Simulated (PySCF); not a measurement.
**Electric field gradients and quadrupole coupling constants**

Species: C7H8O3P (charge -1).
Cartesian coordinates in Å at the GFN2-xTB level; atoms count from 1:
```
atom  x, y, z in Å
C1    -2.6903   -0.9696   -0.2653
C2    -1.4581   -0.1398   -0.0341
C3    -1.5414    1.1286    0.5220
C4    -0.3973    1.8856    0.7271
C5     0.8391    1.3777    0.3775
C6     0.9366    0.1098   -0.1699
P7     2.5847   -0.5385   -0.6985
O8     2.4649   -1.9776   -1.0746
O9     3.2190    0.4551   -1.5985
O10    3.3639   -0.4877    0.7838
C11   -0.2057   -0.6362   -0.3759
H12   -3.5860   -0.4404    0.0571
H13   -2.7904   -1.2112   -1.3235
H14   -2.6239   -1.9092    0.2835
H15   -2.5096    1.5323    0.7964
H16   -0.4824    2.8755    1.1603
H17    1.7460    1.9464    0.5188
H18    3.2199   -1.3709    1.1163
H19   -0.0985   -1.6204   -0.8101
```

Field gradients from the PBE0/pcSseg-1 density (PySCF, non-relativistic), principal values in atomic units, ordered |Vxx| ≤ |Vyy| ≤ |Vzz|:

```
atom      Vxx      Vyy     Vzz
  O8  -0.3245  -0.4461  0.7706
  O9  -0.3427  -0.4222  0.7649
 O10  -0.0616  -1.4136  1.4751
```

**Question.** Find the asymmetry η = (Vxx − Vyy)/Vzz and the couplings χ = eQV/h (234.96 MHz × Q in barn × V in au), with Q(17O) = −0.0256 b.

**Answer.** 
| atom | environment | nucleus | η | χzz (MHz) | χxx (MHz) | χyy (MHz) |
| --- | --- | --- | --- | --- | --- | --- |
| O8 | oxygen bonded to P | 17O | 0.16 | -4.635 | 1.952 | 2.683 |
| O9 | oxygen bonded to P | 17O | 0.10 | -4.601 | 2.061 | 2.540 |
| O10 | hydroxyl oxygen | 17O | 0.92 | -8.87 | 0.37 | 8.50 |

At O10 η is above 0.9: Vyy and Vzz are nearly equal in size and opposite in sign, so a small change could swap them and flip the sign of χzz. 

**Question.** What is Vzz at O8 in SI units (1 au = 9.71736 × 10²¹ V/m²)?

**Answer.** 0.7706 au = 7.488 × 10²¹ V/m².

**Question.** And the gradient at the other heavy atoms, for which no coupling is worked out here?

**Answer.** 
| atom | environment | Vzz (au) | η |
| --- | --- | --- | --- |
| C1 | benzylic-type carbon | 0.030 | 0.16 |
| C2 | substituted aromatic carbon | 0.290 | 0.61 |
| C3 | aromatic CH carbon | 0.245 | 0.53 |
| C4 | aromatic CH carbon | 0.292 | 0.42 |
| C5 | aromatic CH carbon | 0.338 | 0.13 |
| C6 | substituted aromatic carbon | 0.424 | 0.17 |
| P7 | phosphoryl phosphorus | -0.848 | 0.86 |
| C11 | aromatic CH carbon | 0.324 | 0.16 |

**Question.** What couplings would deuterons (Q(2H) = 0.00286 b) have in place of the hydrogens, at this geometry?

**Answer.** 
```csv
atom,bonded to,bond length (Å),Vzz (au),η,χzz (kHz)
H12,C1,1.089,0.3150,0.02,212
H13,C1,1.090,0.3128,0.01,210
H14,C1,1.090,0.3126,0.01,210
H15,C3,1.084,0.3262,0.08,219
H16,C4,1.084,0.3267,0.06,220
H17,C5,1.080,0.3263,0.06,219
H18,O10,0.955,0.5048,0.10,339
H19,C11,1.081,0.3209,0.04,216
```

One conformer (not necessarily the lowest) at the GFN2-xTB geometry, without solvent, vibrations or thermal averaging. The pcSseg-1 basis has no diffuse functions, a weakness for an anion. GFN2-xTB bond lengths can be off by several hundredths of an ångström, more for odd bonds, and the gradients follow them. With a basis this small, the couplings can be 20 % off.

Cost: the PBE0/pcSseg-1 NMR shielding run behind this (19 atoms in its input) took 59 s of wall time on one thread of Arm Neoverse V1, with a peak memory of 1.1 GiB. The host was shared, so the time is rough.
